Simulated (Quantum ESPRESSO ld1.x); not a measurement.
The run below uses ld1.x (Quantum ESPRESSO 7.5).

```
 &input
    atom='Pa',
    iswitch=1,
    rel=1,
    lsd=1,
    dft='SLA-VWN',
    config='[Xe] 4f14 5d1',
    verbosity='high',
    prefix='ld1',
    max_out_wfc=37,
    file_charge='ld1.rho',
 /
```

It prints:

```
     Program LD1 v.7.5 starts

     --------------------------- All-electron run ----------------------------

     scalar relativistic calculation

     atomic number is 91.00
     dft =SLA-VWN   lsd =1 sic =0 latt =0  beta=0.20 tr2=1.0E-14
     Exchange-correlation= SLA-VWN
                           (   1   2   0   0   0   0   0)
     mesh =2141 r(mesh) = 100.39782 a.u. xmin = -8.00 dx = 0.00800
     1 Ry =  13.60569312 eV, c = 137.03599908

     n l     nl                  e(Ry)          e(Ha)          e(eV)
     1 0     1S 1( 1.00)   -8341.087472978   -4170.543736489-113486.2764694
     2 0     2S 1( 1.00)   -1583.869697741    -791.934848870 -21549.6450543
     2 1     2P 1( 3.00)   -1326.751496196    -663.375748098 -18051.3737077
     3 0     3S 1( 1.00)    -425.867354529    -212.933677264  -5794.2205368
     3 1     3P 1( 3.00)    -354.308938728    -177.154469364  -4820.6186911
     4 0     4S 1( 1.00)    -134.448141860     -67.224070930  -1829.2601591
     4 1     4P 1( 3.00)    -110.953613316     -55.476806658  -1509.6008137
     3 2     3D 1( 5.00)    -291.415554353    -145.707777176  -3964.9106038
     5 0     5S 1( 1.00)     -55.517960707     -27.758980354   -755.3603362
     5 1     5P 1( 3.00)     -47.577452019     -23.788726009   -647.3242117
     4 2     4D 1( 5.00)     -87.063051207     -43.531525603  -1184.5531571
     4 3     4F 1( 7.00)     -61.638394740     -30.819197370   -838.6330834
     5 2     5D 1( 1.00)     -38.864807998     -19.432403999   -528.7826509
     1 0     1S 2( 1.00)   -8341.086757705   -4170.543378853-113486.2667376
     2 0     2S 2( 1.00)   -1583.850101811    -791.925050906 -21549.3784381
     2 1     2P 2( 3.00)   -1326.734292930    -663.367146465 -18051.1396454
     3 0     3S 2( 1.00)    -425.856419179    -212.928209590  -5794.0717538
     3 1     3P 2( 3.00)    -354.297457515    -177.148728757  -4820.4624812
     4 0     4S 2( 1.00)    -134.428458075     -67.214229038  -1828.9923476
     4 1     4P 2( 3.00)    -110.933377228     -55.466688614  -1509.3254877
     3 2     3D 2( 5.00)    -291.399831824    -145.699915912  -3964.6966879
     5 0     5S 2( 1.00)     -55.419610015     -27.709805008   -754.0222069
     5 1     5P 2( 3.00)     -47.466380373     -23.733190186   -645.8130050
     4 2     4D 2( 5.00)     -87.039270255     -43.519635127  -1184.2296007
     4 3     4F 2( 7.00)     -61.612963007     -30.806481504   -838.2870671
     5 2     5D 2( 0.00)     -38.747255915     -19.373627957   -527.1832733

     final scf error:  8.5E-15 reached in  26 iterations

     Etot =  -54031.703489 Ry,  -27015.851745 Ha, -735138.776588 eV
     Total magnetization:    1.00 Bohr mag.

     Ekin =   63380.376288 Ry,   31690.188144 Ha,  862333.949800 eV
     Encl = -134062.503313 Ry,  -67031.251656 Ha,-1824013.279371 eV
     Eh   =   17509.056758 Ry,    8754.528379 Ha,  238222.853128 eV
     Exc  =    -858.633224 Ry,    -429.316612 Ha,  -11682.300144 eV

     normalization and overlap integrals

     s(1S/1S) =  1.000000  <r> =   0.0139  <r2> =    0.0003  r(max) =   0.0083
     s(1S/2S) = -0.052718
     s(1S/3S) = -0.023068
     s(1S/4S) = -0.011743
     s(1S/5S) = -0.006189
     s(2S/2S) =  1.000000  <r> =   0.0582  <r2> =    0.0040  r(max) =   0.0491
     s(2S/3S) = -0.015169
     s(2S/4S) = -0.007340
     s(2S/5S) = -0.003822
     s(2P/2P) =  1.000000  <r> =   0.0541  <r2> =    0.0036  r(max) =   0.0418
     s(2P/3P) = -0.011464
     s(2P/4P) = -0.005294
     s(2P/5P) = -0.002724
     s(3S/3S) =  1.000000  <r> =   0.1502  <r2> =    0.0258  r(max) =   0.1388
     s(3S/4S) = -0.005450
     s(3S/5S) = -0.002723
     s(3P/3P) =  1.000000  <r> =   0.1542  <r2> =    0.0276  r(max) =   0.1410
     s(3P/4P) = -0.004488
     s(3P/5P) = -0.002216
     s(4S/4S) =  1.000000  <r> =   0.3248  <r2> =    0.1190  r(max) =   0.3089
     s(4S/5S) = -0.001992
     s(4P/4P) =  1.000000  <r> =   0.3490  <r2> =    0.1382  r(max) =   0.3293
     s(4P/5P) = -0.001658
     s(3D/3D) =  1.000000  <r> =   0.1401  <r2> =    0.0229  r(max) =   0.1155
     s(3D/4D) = -0.003310
     s(3D/5D) = -0.001557
     s(5S/5S) =  1.000000  <r> =   0.6507  <r2> =    0.4714  r(max) =   0.6295
     s(5P/5P) =  1.000000  <r> =   0.7124  <r2> =    0.5664  r(max) =   0.6929
     s(4D/4D) =  1.000000  <r> =   0.3611  <r2> =    0.1499  r(max) =   0.3319
     s(4D/5D) = -0.001298
     s(4F/4F) =  1.000000  <r> =   0.3553  <r2> =    0.1471  r(max) =   0.2874
     s(5D/5D) =  1.000000  <r> =   0.7827  <r2> =    0.6875  r(max) =   0.7566
     s(1S/1S) =  1.000000  <r> =   0.0139  <r2> =    0.0003  r(max) =   0.0083
     s(1S/2S) = -0.052718
     s(1S/3S) = -0.023068
     s(1S/4S) = -0.011743
     s(1S/5S) = -0.006198
     s(2S/2S) =  1.000000  <r> =   0.0582  <r2> =    0.0040  r(max) =   0.0491
     s(2S/3S) = -0.015169
     s(2S/4S) = -0.007340
     s(2S/5S) = -0.003827
     s(2P/2P) =  1.000000  <r> =   0.0541  <r2> =    0.0036  r(max) =   0.0418
     s(2P/3P) = -0.011464
     s(2P/4P) = -0.005294
     s(2P/5P) = -0.002727
     s(3S/3S) =  1.000000  <r> =   0.1502  <r2> =    0.0258  r(max) =   0.1388
     s(3S/4S) = -0.005450
     s(3S/5S) = -0.002727
     s(3P/3P) =  1.000000  <r> =   0.1542  <r2> =    0.0276  r(max) =   0.1410
     s(3P/4P) = -0.004488
     s(3P/5P) = -0.002218
     s(4S/4S) =  1.000000  <r> =   0.3248  <r2> =    0.1190  r(max) =   0.3089
     s(4S/5S) = -0.001995
     s(4P/4P) =  1.000000  <r> =   0.3490  <r2> =    0.1381  r(max) =   0.3293
     s(4P/5P) = -0.001659
     s(3D/3D) =  1.000000  <r> =   0.1401  <r2> =    0.0229  r(max) =   0.1155
     s(3D/4D) = -0.003311
     s(3D/5D) = -0.001558
     s(5S/5S) =  1.000000  <r> =   0.6502  <r2> =    0.4707  r(max) =   0.6295
     s(5P/5P) =  1.000000  <r> =   0.7120  <r2> =    0.5658  r(max) =   0.6929
     s(4D/4D) =  1.000000  <r> =   0.3610  <r2> =    0.1498  r(max) =   0.3319
     s(4D/5D) = -0.001299
     s(4F/4F) =  1.000000  <r> =   0.3551  <r2> =    0.1470  r(max) =   0.2874
     s(5D/5D) =  1.000000  <r> =   0.7825  <r2> =    0.6873  r(max) =   0.7566

     ------------------------ End of All-electron run ------------------------
```

Run on one thread of a shared host, so times are rough (Intel(R) Xeon(R) Processor @ 2.60GHz): 0.78 s of CPU time, 0.81 s wall, 26 iterations on 2141 mesh points.
